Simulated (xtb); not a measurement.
xtb input (GFN2-xTB):

```bash
xtb mol.xyz --gfn 2 --sp --chrg 0 --uhf 1
```
mol.xyz:
```
9

C      1.59951538     0.15149275    -0.15366794
C      0.25502399     0.08284761     0.01213456
C     -0.90220123     0.56822586     0.49468196
C     -0.99828104    -0.69723888    -0.28027633
H      2.13384734    -0.60624271    -0.70954776
H      2.16889767     0.96951352     0.26855711
H     -1.43781327     1.31903454     1.04643692
H     -1.17571018    -1.63546410     0.24500137
H     -1.41356413    -0.67880528    -1.28768116
```

Output:

```
           -------------------------------------------------
          |                Calculation Setup                |
           -------------------------------------------------

           -------------------------------------------------
          |                 G F N 2 - x T B                 |
           -------------------------------------------------

        Reference                      10.1021/acs.jctc.8b01176
      * Hamiltonian:
        H0-scaling (s, p, d)           1.850000    2.230000    2.230000
        zeta-weighting                 0.500000
      * Dispersion:
        s8                             2.700000
        a1                             0.520000
        a2                             5.000000
        s9                             5.000000
      * Repulsion:
        kExp                           1.500000    1.000000
        rExp                           1.000000
      * Coulomb:
        alpha                          2.000000
        third order                    shell-resolved
        anisotropic                    true
        a3                             3.000000
        a5                             4.000000
        cn-shift                       1.200000
        cn-exp                         4.000000
        max-rad                        5.000000

          ...................................................
          :                      SETUP                      :
          :.................................................:
          :  # basis functions                  21          :
          :  # atomic orbitals                  21          :
          :  # shells                           13          :
          :  # electrons                        21          :
          :  max. iterations                   250          :
          :  Hamiltonian                  GFN2-xTB          :
          :  restarted?                      false          :
          :  GBSA solvation                  false          :
          :  PC potential                    false          :
          :  electronic temp.          300.0000000     K    :
          :  accuracy                    1.0000000          :
          :  -> integral cutoff          0.2500000E+02      :
          :  -> integral neglect         0.1000000E-07      :
          :  -> SCF convergence          0.1000000E-05 Eh   :
          :  -> wf. convergence          0.1000000E-03 e    :
          :  Broyden damping             0.4000000          :
          :  net charge                          0          :
          :  unpaired electrons                  1          :
          ...................................................

 iter      E             dE          RMSdq      gap      omega  full diag
   1    -11.1554546 -0.111555E+02  0.413E+00    4.69       0.0  T
   2    -11.1656985 -0.102440E-01  0.242E+00    4.50       1.0  T
   3    -11.1616281  0.407040E-02  0.918E-01    4.61       1.0  T
   4    -11.1654534 -0.382525E-02  0.459E-01    4.52       1.0  T
   5    -11.1668385 -0.138511E-02  0.171E-01    4.49       1.0  T
   6    -11.1671305 -0.292021E-03  0.398E-02    4.52       1.0  T
   7    -11.1671318 -0.128641E-05  0.197E-02    4.52       1.7  T
   8    -11.1671326 -0.764516E-06  0.199E-03    4.52      16.7  T
   9    -11.1671326 -0.470406E-08  0.890E-04    4.52      37.5  T
  10    -11.1671326 -0.259182E-08  0.171E-04    4.52     194.6  T

   *** convergence criteria satisfied after 10 iterations ***

         #    Occupation            Energy/Eh            Energy/eV
      -------------------------------------------------------------
         1        2.0000           -0.6452775             -17.5589
       ...           ...                  ...                  ...
         5        2.0000           -0.5026021             -13.6765
         6        2.0000           -0.4944681             -13.4552
         7        2.0000           -0.4875442             -13.2668
         8        2.0000           -0.4299384             -11.6992
         9        2.0000           -0.4121538             -11.2153
        10        2.0000           -0.4078590             -11.0984
        11        1.0000           -0.3234416              -8.8013 (HOMO)
        12                         -0.1572850              -4.2799 (LUMO)
        13                         -0.0353441              -0.9618
        14                          0.0705834               1.9207
        15                          0.1010744               2.7504
        16                          0.1771802               4.8213
       ...                                ...                  ...
        21                          0.8534715              23.2241
      -------------------------------------------------------------
                  HL-Gap            0.1661566 Eh            4.5214 eV
             Fermi-level           -0.3030068 Eh           -8.2452 eV

 SCC (total)                   0 d,  0 h,  0 min,  0.007 sec
 SCC setup                      ...        0 min,  0.000 sec (  2.809%)
 Dispersion                     ...        0 min,  0.000 sec (  1.178%)
 classical contributions        ...        0 min,  0.000 sec (  0.608%)
 integral evaluation            ...        0 min,  0.001 sec ( 13.926%)
 iterations                     ...        0 min,  0.004 sec ( 50.636%)
 molecular gradient             ...        0 min,  0.002 sec ( 26.964%)
 printout                       ...        0 min,  0.000 sec (  3.542%)

         :::::::::::::::::::::::::::::::::::::::::::::::::::::
         ::                     SUMMARY                     ::
         :::::::::::::::::::::::::::::::::::::::::::::::::::::
         :: total energy             -10.958549604417 Eh    ::
         :: gradient norm              0.029362173711 Eh/a0 ::
         :: HOMO-LUMO gap              4.521352034213 eV    ::
         ::.................................................::
         :: SCC energy               -11.167130911698 Eh    ::
         :: -> isotropic ES            0.001710889258 Eh    ::
         :: -> anisotropic ES          0.001890558505 Eh    ::
         :: -> anisotropic XC          0.010557918339 Eh    ::
         :: -> dispersion             -0.003821489874 Eh    ::
         :: repulsion energy           0.208581307281 Eh    ::
         :: add. restraining           0.000000000000 Eh    ::
         :: total charge              -0.000000000000 e     ::
         :::::::::::::::::::::::::::::::::::::::::::::::::::::

           -------------------------------------------------
          |                Property Printout                |
           -------------------------------------------------

    * Orbital Energies and Occupations

         #    Occupation            Energy/Eh            Energy/eV
      -------------------------------------------------------------
         1        2.0000           -0.6452775             -17.5589
         2        2.0000           -0.5983120             -16.2809
         3        2.0000           -0.5620255             -15.2935
         4        2.0000           -0.5320802             -14.4786
         5        2.0000           -0.5026021             -13.6765
         6        2.0000           -0.4944681             -13.4552
         7        2.0000           -0.4875442             -13.2668
         8        2.0000           -0.4299384             -11.6992
         9        2.0000           -0.4121538             -11.2153
        10        2.0000           -0.4078590             -11.0984
        11        1.0000           -0.3234416              -8.8013 (HOMO)
        12                         -0.1572850              -4.2799 (LUMO)
        13                         -0.0353441              -0.9618
        14                          0.0705834               1.9207
Note: The following floating-point exceptions are signalling: IEEE_UNDERFLOW_FLAG IEEE_DENORMAL
normal termination of xtb
        15                          0.1010744               2.7504
        16                          0.1771802               4.8213
        17                          0.2546736               6.9300
        18                          0.2612698               7.1095
        19                          0.3240761               8.8186
        20                          0.4657936              12.6749
        21                          0.8534715              23.2241
      -------------------------------------------------------------
                  HL-Gap            0.1661566 Eh            4.5214 eV
             Fermi-level           -0.3030068 Eh           -8.2452 eV

     #   Z          covCN         q      C6AA      α(0)
     1   6 C        2.832    -0.103    30.583     9.062
     2   6 C        2.938     0.024    27.463     8.595
     3   6 C        2.885    -0.048    29.187     8.857
     4   6 C        3.803    -0.066    21.769     6.642
     5   1 H        0.926     0.043     2.413     2.429
     6   1 H        0.925     0.041     2.429     2.437
     7   1 H        0.926     0.047     2.357     2.401
     8   1 H        0.925     0.031     2.575     2.509
     9   1 H        0.925     0.031     2.575     2.509

 Mol. C6AA /au·bohr⁶  :        821.828516
 Mol. C8AA /au·bohr⁸  :      19390.036917
 Mol. α(0) /au        :         45.442844

Wiberg/Mayer (AO) data.
largest (>0.10) Wiberg bond orders for each atom

 ---------------------------------------------------------------------------
     #   Z sym  total        # sym  WBO       # sym  WBO       # sym  WBO
 ---------------------------------------------------------------------------
     1   6 C    3.814 --     2 C    1.567     5 H    0.975     6 H    0.970
                             3 C    0.229
     2   6 C    3.955 --     1 C    1.567     3 C    1.427     4 C    0.941
     3   6 C    3.669 --     2 C    1.427     4 C    0.997     7 H    0.966
                             1 C    0.229
     4   6 C    3.920 --     3 C    0.997     8 H    0.956     9 H    0.956
                             2 C    0.941
     5   1 H    0.998 --     1 C    0.975
     6   1 H    0.998 --     1 C    0.970
     7   1 H    0.998 --     3 C    0.966
     8   1 H    0.998 --     4 C    0.956
     9   1 H    0.998 --     4 C    0.956
 ---------------------------------------------------------------------------

Topologies differ in total number of bonds
Writing topology from bond orders to xtbtopo.mol

molecular dipole:
                 x           y           z       tot (Debye)
 q only:       -0.029       0.020       0.017
   full:       -0.084       0.029       0.031       0.240
molecular quadrupole (traceless):
                xx          xy          yy          xz          yz          zz
 q only:        0.278      -0.077       0.058      -0.192       0.453      -0.336
  q+dip:        1.082      -0.590       0.057      -0.881       1.513      -1.139
   full:        0.197      -0.353       0.151      -0.378       0.660      -0.348

           -------------------------------------------------
          | TOTAL ENERGY              -10.958549604417 Eh   |
          | GRADIENT NORM               0.029362173711 Eh/α |
          | HOMO-LUMO GAP               4.521352034213 eV   |
           -------------------------------------------------

------------------------------------------------------------------------
------------------------------------------------------------------------
 total:
 SCF:
```
